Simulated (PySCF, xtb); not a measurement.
CF3O2S, SMILES C([S](=O)=O)(F)(F)F (connectivity only; charge and spin as stated), charge -1, multiplicity 1.

Harmonic wavenumbers (cm⁻¹) from GFN2-xTB (xtb) at its own minimum, in rising order: 25, 104, 110, 197, 276, 412, 454, 465, 514, 607, 985, 1016, 1064, 1104, 1143.

Q: What does B3LYP-D3(BJ)/def2-SVPD (PySCF) give at its own minimum? (The exact figures need the calculation; the answer reports its results.)

A: 49, 168, 184, 237, 325, 433, 486, 526, 571, 711, 999, 1060, 1097, 1111, 1152. Paired by order, the mean absolute difference is 42 cm⁻¹ and the zero-point energies are 12.1 and 13.0 kcal/mol.
